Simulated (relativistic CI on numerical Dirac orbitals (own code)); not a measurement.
## Line list: Forbidden lines, Lr XXXVII

Calculated at this level of theory: Dirac-Coulomb-Breit CI, separate exchange-only KLI orbitals for each configuration, model QED, unscaled Slater integrals (own radial code, finite nucleus).

CI space (outside the closed core [Kr] 4d10): 4f¹⁴5s²5p⁵, 4f¹⁴5s5p⁶, 4f¹⁴5s²5p⁴5d, 4f¹⁴5s²5p⁴5f, 4f¹⁴5s5p⁵5d, 4f¹⁴5s²5p⁴5g, 4f¹⁴5s5p⁵5f, 4f¹³5s²5p⁶, 4f¹⁴5p⁶5d, 4f¹⁴5s²5p³5d5f, 4f¹⁴5s²5p⁴6s, 4f¹⁴5s5p⁵5g, 4f¹⁴5s5p⁴5d². Double excitations out of closed p, d and f shells are left out; levels of such configurations are missing from the list, as are those of other unlisted configurations, and high levels can miss mixing partners.

| λ vac (Å) | Lower | Upper | Type | A (s⁻¹) | log gf |
| --- | --- | --- | --- | --- | --- |
| 26.020 | 4f¹⁴5s²5p⁵ ²P°3/2 [1] | 4f¹³5s²5p⁶ ²F°7/2 [70] | E2 | 1.12e+08 | -4.04 |
| 31.848 | 4f¹⁴5s²5p⁴5d ²D3/2 [6] | 4f¹⁴5s5p⁴5d² ⁴P1/2 [182] | E2 | 5.15e+08 | -3.81 |
| 32.708 | 4f¹⁴5s²5p⁴5d ⁴F9/2 [9] | 4f¹⁴5s5p⁴5d² ⁴H13/2 [189] | E2 | 6.46e+08 | -2.84 |
| 33.944 | 4f¹⁴5s²5p⁴5d ²F7/2 [5] | 4f¹⁴5s²5p⁴5g ⁴H11/2 [114] | E2 | 2.51e+08 | -3.28 |
| 35.218 | 4f¹⁴5s²5p⁴5d ⁴D5/2 [3] | 4f¹⁴5s²5p³5d5f ²G7/2 [90] | E2 | 5.00e+08 | -3.13 |
| 35.441 | 4f¹⁴5s²5p⁴5d ²D3/2 [6] | 4f¹⁴5s²5p³5d5f ²P1/2 [104] | E2 | 6.51e+08 | -3.61 |
| 35.567 | 4f¹⁴5s²5p⁴5d ²D3/2 [6] | 4f¹⁴5s²5p³5d5f ²D3/2 [100] | E2 | 5.77e+08 | -3.36 |
| 36.111 | 4f¹⁴5s²5p⁴5d ⁴F9/2 [9] | 4f¹⁴5s²5p³5d5f ⁴H13/2 [121] | E2 | 4.86e+08 | -2.88 |
| 80.505 | 4f¹⁴5s²5p⁴5d ⁴D7/2 [22] | 4f¹⁴5s²5p⁴5d ²D5/2 [61] | M1 | 2.29e+07 | -3.87 |
| 80.695 | 4f¹⁴5s²5p⁴5d ²F7/2 [8] | 4f¹⁴5s²5p⁴5d ²F7/2 [27] | M1 | 2.77e+06 | -4.66 |
| 81.175 | 4f¹⁴5s²5p⁴5d ⁴F9/2 [9] | 4f¹⁴5s²5p⁴5d ²F7/2 [27] | E2 | 1.85e+06 | -4.83 |
| 81.175 | 4f¹⁴5s²5p⁴5d ⁴F9/2 [9] | 4f¹⁴5s²5p⁴5d ²F7/2 [27] | M1 | 9.06e+06 | -4.15 |
| 83.358 | 4f¹⁴5s²5p⁴5d ²F7/2 [8] | 4f¹⁴5s²5p⁴5d ²G9/2 [25] | E2 | 2.34e+06 | -4.61 |
| 83.358 | 4f¹⁴5s²5p⁴5d ²F7/2 [8] | 4f¹⁴5s²5p⁴5d ²G9/2 [25] | M1 | 2.48e+06 | -4.59 |
| 83.584 | 4f¹⁴5s²5p⁴5d ²F7/2 [8] | 4f¹⁴5s²5p⁴5d ²F5/2 [24] | M1 | 1.69e+07 | -3.97 |
| 83.870 | 4f¹⁴5s²5p⁴5d ⁴F9/2 [9] | 4f¹⁴5s²5p⁴5d ²G9/2 [25] | E2 | 3.43e+06 | -4.44 |
| 83.870 | 4f¹⁴5s²5p⁴5d ⁴F9/2 [9] | 4f¹⁴5s²5p⁴5d ²G9/2 [25] | M1 | 1.08e+07 | -3.94 |
| 84.006 | 4f¹⁴5s²5p⁴5d ⁴D5/2 [3] | 4f¹⁴5s²5p⁴5d ²G7/2 [18] | M1 | 1.82e+06 | -4.81 |
| 84.006 | 4f¹⁴5s²5p⁴5d ⁴D5/2 [3] | 4f¹⁴5s²5p⁴5d ²G7/2 [18] | E2 | 1.95e+06 | -4.78 |
| 84.836 | 4f¹⁴5s²5p⁵ ²P°3/2 [1] | 4f¹⁴5s²5p⁵ ²P°1/2 [7] | E2 | 8.94e+06 | -4.71 |
| 84.836 | 4f¹⁴5s²5p⁵ ²P°3/2 [1] | 4f¹⁴5s²5p⁵ ²P°1/2 [7] | M1 | 2.62e+07 | -4.25 |
| 84.912 | 4f¹⁴5s²5p⁴5d ²F7/2 [5] | 4f¹⁴5s²5p⁴5d ²G7/2 [18] | E2 | 3.69e+06 | -4.50 |
| 84.912 | 4f¹⁴5s²5p⁴5d ²F7/2 [5] | 4f¹⁴5s²5p⁴5d ²G7/2 [18] | M1 | 1.11e+07 | -4.02 |
| 86.064 | 4f¹⁴5s²5p⁴5d ²F7/2 [8] | 4f¹⁴5s²5p⁴5d ⁴D7/2 [22] | M1 | 7.85e+06 | -4.16 |
| 86.610 | 4f¹⁴5s²5p⁴5d ⁴F9/2 [9] | 4f¹⁴5s²5p⁴5d ⁴D7/2 [22] | E2 | 3.08e+06 | -4.56 |
| 86.610 | 4f¹⁴5s²5p⁴5d ⁴F9/2 [9] | 4f¹⁴5s²5p⁴5d ⁴D7/2 [22] | M1 | 1.06e+07 | -4.02 |
| 86.950 | 4f¹⁴5s²5p⁴5d ²D5/2 [11] | 4f¹⁴5s²5p⁴5d ²F7/2 [27] | M1 | 2.77e+06 | -4.60 |
| 86.950 | 4f¹⁴5s²5p⁴5d ²D5/2 [11] | 4f¹⁴5s²5p⁴5d ²F7/2 [27] | E2 | 3.24e+06 | -4.53 |
| 90.313 | 4f¹⁴5s²5p⁴5d ²D5/2 [11] | 4f¹⁴5s²5p⁴5d ²F5/2 [24] | M1 | 9.07e+06 | -4.18 |
| 99.225 | 4f¹⁴5s²5p⁴5d ²D5/2 [13] | 4f¹⁴5s²5p⁴5d ⁴D7/2 [22] | M1 | 6.61e+06 | -4.11 |

Terms are leading LS components. Brackets give the number of a level in order of energy, since labels repeat. The list gives strong lines, with weight on those to low levels, among the lowest 200 of 748 levels, so that lines to higher ones, which can be the strongest, are missing. Levels whose partners in the same complex of configurations lie outside the list can be far off, and so can their lines. Rates are taken at the computed energies, electric ones in the length gauge.

At this charge energies of transitions that change n are usually good to better than 1 %, and those within a shell (Δn = 0) to a few per cent.

LS names give the leading component of a level, which can be under half, so a name can repeat, a term be missing and a line seem to break the LS rules.

Time and hardware: the run behind this took 1.7 s of wall time on one thread of Arm Neoverse N1. The host was shared with other jobs, which can slow a run.
